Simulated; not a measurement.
Reactions of ClF₂HSi, SMILES `F[SiH](F)Cl`.

Program: an electronic-structure code. Geometries: PBE0-D4/def2-TZVP. ΔE: electronic, gas phase. CCSD(T)/CBS is the MP2 limit (def2-TZVPP, def2-QZVPP) plus CCSD(T) − MP2 in def2-TZVPP, frozen cores. This one scheme is used for every species, atoms too. Functionals use def2-TZVPP. No spin–orbit coupling; open shells (•) take unrestricted orbitals. Spin–orbit coupling would lower the free atoms: a little for Cl, F. One conformer a species, not always the lowest.

```csv
reaction,CCSD(T)/def2-SVP (kJ/mol),B2PLYP (kJ/mol),CCSD(T)/CBS(def2) (kJ/mol)
`F[SiH](F)Cl` → `F[Si]F` + HCl,227,239,248
`F[SiH](F)Cl` + acetylene → `C#C[SiH](F)Cl` + H–F,107,116,111
`F[SiH](F)Cl` + `F[SiH2][SiH](Cl)Cl` → `F[Si](F)(Cl)[SiH](Cl)Cl` + `F[SiH3]`,5,7,6
`F[SiH](F)Cl` + NH₃ → `N[SiH](F)Cl` + H–F,75,83,77
`F[SiH](F)Cl` + CH₃SH → `CS[SiH](F)Cl` + H–F,86,95,83
`F[SiH](F)Cl` → F• + `F[SiH]Cl`•,626,665,686
`F[SiH](F)Cl` → `F[Si]Cl` + H–F,279,293,296
`F[SiH](F)Cl` → F₂ + `[SiH]Cl`,961,1025,1037
`F[SiH](F)Cl` → Cl• + `F[SiH]F`•,462,483,505
`F[SiH](F)Cl` + HCl → `F[SiH](Cl)Cl` + H–F,52,56,50
```

Largest T1 diagnostic: 0.015, for `F[Si]F`.

Wall-clock times of runs on species here: MP2/def2-QZVPP single point (6 runs), 8 to 30 s each. They ran on 2 to 4 threads of Arm Neoverse V1 or Intel Xeon at 2.6 GHz (where recorded). Some shared hosts; development build.
